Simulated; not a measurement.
One change: `C[SiH2][SiH2]F` becomes `O=C[SiH2][SiH2]F`.

PBE0-D4/def2-TZVP geometries, multiplicity 1. Each molecule was computed in one conformer, which needn't be the lowest.

```csv
property,`C[SiH2][SiH2]F`
size of the dipole moment (B3LYP/def2-TZVPP) / D,1.49
HOMO energy (PBE0/def2-TZVPP) / eV,-8.05
LUMO energy (B3LYP/def2-TZVPP) / eV,-0.70
HOMO energy (B3LYP/def2-TZVPP) / eV,-7.87
HOMO–LUMO gap (PBE/def2-TZVPP) / eV,5.49
LUMO energy (PBE0/def2-TZVPP) / eV,-0.51
```

(1) What does the change do to each property? (An estimate is asked.)

Results:

(1) The program gave:
```json
{"property": "size of the dipole moment (B3LYP/def2-TZVPP) / D", "`O=C[SiH2][SiH2]F`": "1.86", "shift": "0.37"}
{"property": "HOMO energy (PBE0/def2-TZVPP) / eV", "`O=C[SiH2][SiH2]F`": "-7.32", "shift": "0.73"}
{"property": "LUMO energy (B3LYP/def2-TZVPP) / eV", "`O=C[SiH2][SiH2]F`": "-2.10", "shift": "-1.40"}
{"property": "HOMO energy (B3LYP/def2-TZVPP) / eV", "`O=C[SiH2][SiH2]F`": "-7.11", "shift": "0.76"}
{"property": "HOMO–LUMO gap (PBE/def2-TZVPP) / eV", "`O=C[SiH2][SiH2]F`": "2.86", "shift": "-2.63"}
{"property": "LUMO energy (PBE0/def2-TZVPP) / eV", "`O=C[SiH2][SiH2]F`": "-1.85", "shift": "-1.34"}
```

With PBE0 the HOMO rises by 0.73 eV and the LUMO falls by 1.34 eV, so the gap narrows by about 2.07 eV. PBE moves the HOMO by 1.00 eV and ωB97M-V by 0.49 eV. Dipoles are sizes alone; their direction can turn.

Positive LUMOs are unbound, so they and the gaps depend on the basis.

B3LYP here is the variant with VWN-RPA as its local correlation; programs differ in this.

Wall-clock times of runs on species here (10 to 11 atoms): PBE0-D4/def2-TZVPP single point (2 runs), 2.1 to 2.8 s each; B97M-V/def2-TZVPP single point, 6 s; wB97M-V/def2-TZVPP single point (2 runs), 8 to 11 s each; PBE0-D4/def2-TZVP relaxation (2 runs), 19 to 33 s each; PBE0-D4/def2-TZVP vibrational analysis, 95 s. They ran on 4 threads of AMD EPYC 7B13 or Arm Neoverse V1. The hosts were shared with other jobs. The program was a development build.
